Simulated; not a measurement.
C2H10O2W (SMILES C[O][WH4][O]C) moved off its minimum; all values from the program, cores frozen in correlated methods. Elements past Kr take the def2 small-core potentials, without spin–orbit coupling.
(charge 0, multiplicity 1)
```xyz
15

W      0.0575    -0.0226     0.2643
O     -1.7226     0.6296    -0.3696
C     -2.9212     1.0726     0.0641
H     -3.0358     1.1504     1.0217
H     -3.1645     2.0077    -0.5683
H     -3.7072     0.2930    -0.3384
O      1.3295    -0.6264    -0.9710
C      2.7414    -1.1137    -1.1385
H      3.3941    -0.4849    -1.7573
H      3.1208    -1.2438    -0.1087
H      2.7118    -2.0371    -1.4574
H     -0.2563    -1.3834     1.1384
H     -0.5043     0.3793     1.7950
H      1.1590    -0.2807     1.3916
H      0.6391     1.3569     0.7761
```

Forces at B3LYP/def2-TZVPP (eV/Å):

```csv
atom,Fx,Fy,Fz
W1,-4.326,-0.290,-5.314
O2,4.063,-1.562,1.033
C3,-2.889,-0.416,-7.959
H4,-0.439,0.838,5.653
H5,0.076,-0.920,1.445
H6,0.958,1.305,0.879
O7,2.277,-0.229,-0.119
C8,-0.908,4.109,3.158
H9,-0.655,0.141,0.219
H10,0.149,0.671,-0.463
H11,-0.475,-4.659,-2.358
H12,-0.078,-0.530,0.707
H13,0.032,0.046,0.620
H14,1.211,-0.142,1.461
H15,1.004,1.639,1.037
```

**Question.** Give the forces (eV/Å), the total energy and the dipole at CCSD(T)/def2-TZVPPD.

**Answer.** 
| atom | Fx | Fy | Fz |
|---|---|---|---|
| W1 | -4.610 | -0.258 | -5.653 |
| O2 | 4.502 | -1.729 | 0.891 |
| C3 | -3.301 | -0.306 | -7.947 |
| H4 | -0.407 | 0.847 | 5.777 |
| H5 | 0.115 | -0.935 | 1.464 |
| H6 | 1.009 | 1.310 | 0.889 |
| O7 | 2.292 | -0.235 | -0.177 |
| C8 | -0.869 | 4.168 | 3.197 |
| H9 | -0.672 | 0.177 | 0.212 |
| H10 | 0.137 | 0.692 | -0.398 |
| H11 | -0.510 | -4.771 | -2.406 |
| H12 | -0.055 | -0.569 | 0.792 |
| H13 | 0.079 | 0.040 | 0.662 |
| H14 | 1.230 | -0.140 | 1.562 |
| H15 | 1.059 | 1.707 | 1.134 |
Energy -298.8856 hartree, dipole 2.57 D.
